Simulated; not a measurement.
Results of a calculation; reference values are marked as such.
Pd3+, configuration [Kr] 4d7.

Level of theory: Dirac Kohn-Sham, PBE, spin-unpolarised, spherical densities, point nucleus; open shells fill j = l - 1/2 first (a radial shooting solver on a logarithmic mesh with Libxc functionals).

Energy parts (eV):
total: -137270.652
kinetic: 143389.966
electron-nucleus: -331008.176
Hartree: 54235.772
exchange-correlation: -3888.215

Orbitals (lengths in bohr, moments of r in powers of bohr):
orbital	occ.	eigenvalue (eV)	<r^4>	<1/r>	small-component weight
1s1/2	2	-24194.16	4.883e-06	48.24	2.83e-02
2s1/2	2	-3567.195	0.0008735	11.09	5.91e-03
2p1/2	2	-3311.685	0.0005711	11.07	5.92e-03
2p3/2	4	-3152.290	0.0006544	10.43	5.69e-03
3s1/2	2	-677.1921	0.04159	3.863	1.65e-03
3p1/2	2	-576.3819	0.04152	3.768	1.59e-03
3p3/2	4	-548.5909	0.04632	3.613	1.53e-03
3d3/2	4	-370.1879	0.04296	3.444	1.42e-03
3d5/2	6	-364.6457	0.04448	3.404	1.40e-03
4s1/2	2	-125.9256	1.483	1.474	4.14e-04
4p1/2	2	-94.4783	2.067	1.357	3.62e-04
4p3/2	4	-89.8919	2.315	1.310	3.45e-04
4d3/2	4	-41.9154	7.076	1.022	2.23e-04
4d5/2	3	-41.3405	7.365	1.011	2.19e-04
5s1/2	0	-30.5530	59.71	0.5412	7.66e-05
5p1/2	0	-23.5727	104.4	0.4679	5.95e-05
5p3/2	0	-22.9880	113.6	0.4565	5.74e-05

The highest occupied level is 4d5/2 at -41.341 eV. Summed over all electrons, <r^2> = 26.24 bohr^2, which gives a Langevin (diamagnetic) susceptibility term of -20.8 x 10^-6 cm^3/mol. The density falls to 0.001 e/bohr^3 at r = 3.13 bohr.

Run time: the calculation behind this took 0.19 s on one thread (processor not recorded).
